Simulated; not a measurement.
Computed with an electronic-structure code on PBE0-D4/def2-TZVP structures; ΔE is electronic, products minus reactants. CCSD(T)/CBS adds triple-zeta CCSD(T) − MP2 to the extrapolated MP2 energy (def2 sets, frozen cores). This one scheme is used for every species. Functionals use def2-TZVPP. B3LYP here is the variant with VWN-RPA as its local correlation; programs differ in this. Each species was taken in one conformer, which may not be the lowest.

Consider the ligand exchange at the Si–C bond: `CC[SiH2]N` + `O=CO` → `N[SiH2]OC=O` + `CC`.

`CC[SiH2]N`:

```xyz
13

C    -1.737   -0.879    0.109
C    -0.258   -0.700    0.440
Si    0.532    0.730   -0.471
N     2.187    0.886   -0.015
H    -1.886   -1.081   -0.955
H    -2.178   -1.711    0.664
H    -2.313    0.019    0.352
H     0.306   -1.608    0.205
H    -0.129   -0.534    1.517
H    -0.307    1.944   -0.211
H     0.527    0.503   -1.943
H     2.430    1.074    0.945
H     2.825    1.355   -0.637
```

`O=CO`:

```xyz
5

O     1.245    0.070    0.479
C     0.310   -0.167   -0.225
O    -0.956    0.165    0.041
H     0.362   -0.691   -1.190
H    -0.960    0.623    0.895
```

`N[SiH2]OC=O`:

Cartesian coordinates in Å:
```
N 1.984 0.324 -0.034
Si 0.472 -0.365 0.311
O -0.758 0.532 -0.460
C -2.019 0.150 -0.311
O -2.373 -0.796 0.335
H 2.435 0.191 -0.923
H 2.299 1.163 0.423
H 0.232 -0.279 1.765
H 0.435 -1.731 -0.247
H -2.707 0.811 -0.858
```

`CC`:

Z-matrix (Å, degrees):
```
C
C 1 1.519
H 1 1.093 2 111.4
H 1 1.093 2 111.4 3 120.0
H 1 1.093 2 111.4 3 -120.0
H 2 1.093 1 111.4 3 180.0
H 2 1.093 1 111.4 3 -60.0
H 2 1.093 1 111.4 3 60.0
```

| level | ΔE (kJ/mol) | difference from CCSD(T)/CBS |
| --- | --- | --- |
| r2SCAN-D4 | -107.1 | 1.9 |
| PBE0-D4 | -99.3 | 9.7 |
| ωB97M-V | -107.3 | 1.7 |
| B2PLYP | -112.8 | -3.8 |
| PBE | -96.9 | 12.1 |
| r2SCAN | -107.5 | 1.5 |
| PBE0 | -100.6 | 8.4 |
| B3LYP | -111.8 | -2.8 |
| HF/def2-TZVPP | -124.9 | -15.9 |
| MP2/def2-TZVPP | -110.1 | -1.1 |
| SCS-MP2/def2-TZVPP | -113.2 | -4.2 |
| CCSD(T)/def2-TZVPP | -108.9 | 0.1 |
| HF/def2-QZVPP | -126.1 | -17.1 |
| MP2/def2-QZVPP | -110.6 | -1.6 |
| HF/CBS(def2) | -126.3 | -17.3 |
| CCSD/CBS(def2) | -110.7 | -1.7 |
| CCSD(T)/CBS | -109.0 | 0 |

Largest T1 diagnostic among the species: 0.016.

From PBE to PBE0 (25 % exact exchange), in def2-TZVPP and without D4, ΔE moves by −3.8 kJ/mol. In def2-TZVPP, CCSD(T) changes the Hartree–Fock value by +16.0 kJ/mol (the triples alone add +1.7 kJ/mol) and MP2 changes it by +14.8 kJ/mol.

CCSD(T)/CBS has its own doubt, a few kJ/mol and more with outer-core shells, so smaller differences from it don't rank the levels.

Wall times of runs on species here (5 to 13 atoms): PBE0-D4/def2-TZVPP single point (4 runs), 0.65 to 2.7 s each on 2 to 4 threads; B97M-V/def2-TZVPP single point (3 runs), 1.8 to 8.5 s each on 2 to 4 threads; wB97M-V/def2-TZVPP single point (4 runs), 3.8 to 11 s each on 2 to 4 threads; MP2/def2-QZVPP single point (2 runs), 11 to 23 s each on 4 threads; CCSD(T)/def2-TZVPP single point (4 runs), 6 s to 2.2 min each on 2 to 4 threads; CCSD(T)/def2-QZVPP single point (2 runs), 4.8 to 8 min each on 2 threads. They ran on various AMD EPYC, Arm Neoverse and Intel Xeon processors (where recorded). Some hosts were shared with other jobs. The program was a development build.
